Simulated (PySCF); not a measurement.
Species: C9H10O2.
SMILES with atom numbers: `[CH3:1][CH2:2][O:3][C:4](=[O:5])[c:6]1[cH:7][cH:8][cH:9][cH:10][cH:11]1`

Probes without a nucleus sit at each ring's centroid and 1 Å off its mean plane on both sides; NICS is minus the shielding there, NICSzz its component along the normal. Level: GIAO CAM-B3LYP/pcSseg-2 (PySCF, non-relativistic, gas phase) on the PBE0-D3(BJ)/def2-SVP geometry, one conformer.

Ring bond lengths (Å): C6–C7 1.399, C7–C8 1.391, C8–C9 1.396, C9–C10 1.395, C10–C11 1.392, C11–C6 1.399.

Task: What do the NICS probes read (ppm)?

Result: 
```
               ring                                              type  NICS(0)  NICS(1), two faces  NICS(1)zz, two faces  rms pucker (Å)  centre to ring atoms, mean (Å)
C6–C7–C8–C9–C10–C11  6-membered carbocycle; formal bonds all aromatic     -8.1         -9.9 / -9.9         -28.2 / -28.2            0.00                            1.40
```

Task: What do they say, and how far can they be read as aromaticity?

Result: 
- C6–C7–C8–C9–C10–C11: mean NICS(1)zz -28.2 ppm, shielded, aromatic by this magnetic criterion (flat ring, no four-coordinate atom).

Task: What does the geometric index give? HOMA = 1 − mean of α(R − Ropt)² over the ring bonds, with Krygowski's 1993 parameters (CC: Ropt 1.388 Å, α 257.7 Å⁻²).

Result: 
- C6–C7–C8–C9–C10–C11: HOMA 0.98 = 1 − EN − GEO, with mean bond length 1.395 Å, EN = α(Ropt − mean)² = 0.014 and GEO = α × variance = 0.002. The geometric and the magnetic index point the same way.

Task: What are the shieldings of the ring atoms and their hydrogens in the same run (means over atoms taken as equivalent)?

Result: 
```csv
atoms,environment,σ isotropic (ppm),"principal values of the symmetric part, first atom (ppm)"
C6,substituted aromatic carbon,38.7,"-65.8, 26.3, 155.4"
C7 (×2),aromatic CH carbon,38.1,"-81.2, 15.6, 176.9"
C8 (×2),aromatic CH carbon,42.4,"-75.9, 29.5, 172.7"
C9,aromatic CH carbon,36.2,"-85.5, 21.8, 172.2"
H on C7 (×2),aromatic hydrogen,22.75,"18.5, 21.2, 28.2"
H on C8 (×2),aromatic hydrogen,23.69,"20.2, 23.6, 27.2"
H on C9,aromatic hydrogen,23.58,"20.5, 23.2, 27.1"
```

Task: How do the values depend on the level or the medium?

Result: 
```
                  level  NICS(0), C6–C7–C8–C9–C10–C11  mean NICS(1)zz, C6–C7–C8–C9–C10–C11
CAM-B3LYP/pcSseg-2, gas                          -8.1                                -28.2
     PBE0/pcSseg-1, gas                          -8.5                                -27.9
```

The geometry is the same throughout.

Conformer computed: `[CH3:1][CH2:2][O:3][C:4](=[O:5])[c:6]1[cH:7][cH:8][cH:9][cH:10][cH:11]1`: C1–C2–O3–C4 83°, C2–O3–C4–O5 1°, O3–C4–C6–C7 -179°.

Wall-clock times with 21 atoms in the input: PBE0/pcSseg-1 NMR shielding, 26 s; CAM-B3LYP/pcSseg-2 NMR shielding, 2 min. They ran on 2 threads of Intel Xeon 6975P-C. Each time covers all that its run computed. The hosts were shared, so the times are rough.
